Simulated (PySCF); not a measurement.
A species of formula C4H17N3Si3 has this rotational fingerprint, computed with PBE0-D3(BJ)/def2-SVP geometry optimisation, gas phase in PySCF 2.14.0:

```
Rotational constants : A = 1284, B = 565.0, C = 429.8 MHz
Dipole components    : |μa| = 0.15 D, |μb| = 0.34 D, |μc| = 0.03 D
Inertial defect      : -112.32 u·Å²
κ                    : -0.68
```

Task: Which candidate fits, each taken in the one conformer that was computed?
A. `[NH2:1][SiH2:2][N:3]([SiH3:4])[SiH2:5][N:6]1[CH2:7][CH2:8][CH2:9][CH2:10]1` with H–N1–Si2–N3 -136° and 75°, N1–Si2–N3–Si4 -102°, Si2–N3–Si5–N6 -112°, N3–Si5–N6–C7 -137°, Si5–N6–C7–C8 -122°, N6–C7–C8–C9 -22°, C7–C8–C9–C10 -1°, C8–C9–C10–N6 24°
B. `[CH3:1][CH:2]([CH3:3])[Si@@H:4]1[NH:5][SiH2:6][NH:7][Si@H:8]([CH3:9])[NH:10]1` with C1–C2–Si4–N5 -179°, C2–Si4–N5–Si6 -108°, Si4–N5–Si6–N7 -48°, N5–Si6–N7–Si8 45°, Si6–N7–Si8–C9 112°
C. `[CH3:1][CH:2]([CH3:3])[Si@@H:4]1[NH:5][SiH2:6][NH:7][Si@@H:8]([CH3:9])[NH:10]1` with C1–C2–Si4–N5 55°, C2–Si4–N5–Si6 -159°, Si4–N5–Si6–N7 40°, N5–Si6–N7–Si8 7°, Si6–N7–Si8–C9 -164°
D. `[CH3:1][CH2:2][CH2:3][Si@@H:4]1[NH:5][SiH2:6][NH:7][Si@H:8]([CH3:9])[NH:10]1` with C1–C2–C3–Si4 178°, C2–C3–Si4–N5 174°

Result: B. It is CC(C)[Si@@H]1N[SiH2]N[Si@H](C)N1, an asymmetric top, point group C1. The candidates at the same level (rigid rotor, commonest isotopes):

```
                           SMILES  A (MHz)  B (MHz)  C (MHz)  μa (D)  μb (D)  μc (D)  Δ (u·Å²)  point group           rotor
 CC(C)[Si@@H]1N[SiH2]N[Si@H](C)N1     1284    565.0    429.8    0.15    0.34    0.03   -112.32           C1  asymmetric top
CC(C)[Si@@H]1N[SiH2]N[Si@@H](C)N1     1161    612.2    468.4    0.15    0.91    0.60   -181.82           C1  asymmetric top
   CCC[Si@@H]1N[SiH2]N[Si@H](C)N1     1150    504.3    390.3    0.54    0.53    0.66   -146.60           C1  asymmetric top
    N[SiH2]N([SiH3])[SiH2]N1CCCC1     1292    521.8    442.6    0.90    1.81    0.89   -217.72           C1  asymmetric top
```

`N[SiH2]N([SiH3])[SiH2]N1CCCC1` has B 8 % too low; `CCC[Si@@H]1N[SiH2]N[Si@H](C)N1` has B 11 % too low; `CC(C)[Si@@H]1N[SiH2]N[Si@@H](C)N1` has A 10 % too low. No structure here is proved a minimum.

Cost: 4 timed runs behind this (PBE0-D3(BJ)/def2-SVP geometry optimisation; inputs of 27 atoms) took 28 to 58 min of wall time each, on one thread of Intel Xeon at 2.5 GHz. The hosts were shared with other jobs.
